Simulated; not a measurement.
Reactions of `C[SiH](N)CN`.

Isolated molecules relaxed with PBE0-D4/def2-TZVP; ΔE leaves out vibrations. CCSD(T)/CBS is the MP2 limit (def2-TZVPP, def2-QZVPP) plus CCSD(T) − MP2 in def2-TZVPP, frozen cores. This one scheme is used for every species. Functionals use def2-TZVPP. No spin–orbit coupling; open shells (•) take unrestricted orbitals. For Se outer-core shells are correlated without core-valence functions, which leaves a few kJ/mol of doubt a bond. Scalar relativity is left out up to krypton. Each species was taken in one conformer, which may not be the lowest.

```
                                        reaction  CCSD(T)/CBS(def2) (kJ/mol)
      `C[SiH](N)CN` + HCl → `C[SiH](Cl)CN` + NH₃                         -57
       `C[SiH](N)CN` + H₂O → `NC[SiH](N)O` + CH₄                        -114
          `C[SiH](N)CN` → `[CH2]N`• + `C[SiH]N`•                           ?
       `C[SiH](N)CN` + H–F → `C[SiH](F)CN` + NH₃                         -90
                `C[SiH](N)CN` → `CCN` + `N[SiH]`                           ?
          `C[SiH](N)CN` + H₂ → `NC[SiH2]N` + CH₄                         -20
`C[SiH](N)CN` + H₂Se → `C[SiH](N)[SeH]` + CH₃NH₂                         -80
```

Question: Fill in the missing values. (An estimate is asked.)

Answer: Computed: `C[SiH](N)CN` → `[CH2]N`• + `C[SiH]N`•: +345.2 kJ/mol; `C[SiH](N)CN` → `CCN` + `N[SiH]`: +187.3 kJ/mol.

Largest T1 diagnostic: 0.016, for `[CH2]N`•.

Wall times of runs on species here (2 to 15 atoms): PBE0-D4/def2-TZVPP single point (18 runs), 0.05 to 5.5 s each; MP2/def2-QZVPP single point (9 runs), 4.9 to 44 s each. They ran on 2 to 4 threads of various AMD EPYC and Arm Neoverse processors (where recorded). Some hosts were shared, so the times are rough. The program was a development build.
